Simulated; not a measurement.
**What a proton shuttle does**

CH₆AlOSi ([CH3][Al][O][SiH3]) + H₂O → CH₄AlO ([CH3][Al][OH]) + SiH₄O ([OH][SiH3]) (links in brackets), a four-centre ligand exchange, has a barrier of 0.532 eV above its start structure and a step energy of 0.281 eV. One H₂O is now added to the ring of the saddle, taking the hydrogen and handing on one of its own. Gas-phase electronic energies, without zero-point energy, by CCSD(T) at an estimated basis limit (MP2 extrapolated from triple and quadruple zeta, plus CCSD(T) − MP2 in triple zeta); the program, def2-TZVPP and QZVPP, frozen cores, open shells unrestricted and without spin–orbit coupling, on PBE0-D4/def2-TZVP structures. Extrapolation: Hartree–Fock as exp(−7.88 √X), correlation as X^−2.97. Each barrier counts from its own start structure, which holds all the molecules, is reached by relaxing down from the saddle and may not be the deepest complex; no counterpoise correction.

Q: What are the barrier and the step energy with the shuttle? (Judge from chemistry; the value comes from the calculation.)

A: The calculation gives: Barrier 0.387 eV, 0.145 eV lower than without; step energy 0.183 eV, both from the start structure. Counted from all the molecules apart, the saddle lies at -0.925 eV with the shuttle and at -0.155 eV without; the start well goes from -0.687 to -1.312 eV. At the saddle the angle at each passing proton is O–H···O 137° without the shuttle, against O–H···O 157° and O–H···O 162° with it. Bringing in the extra molecule costs entropy, which these electronic energies leave out.

The T1 diagnostic stays at or below 0.014. ⟨S²⟩ of the unrestricted Hartree–Fock references: 0.75 to 0.76 (a pure state has 0.75).

For scale, one of the runs: CCSD(T)/def2-TZVPP, 348 basis functions, launched by `dft run in.yaml --threads 4 --pin off --events-out ev --progress --plain --max-ram 66560MiB --backend cuda --devices 0, --max-vram 37GiB`. Time: 30 s of wall clock on 4 CPU threads of an AMD EPYC 7R13 and a share of one NVIDIA H100; the host was shared. Peak host memory: 0.88 GiB.
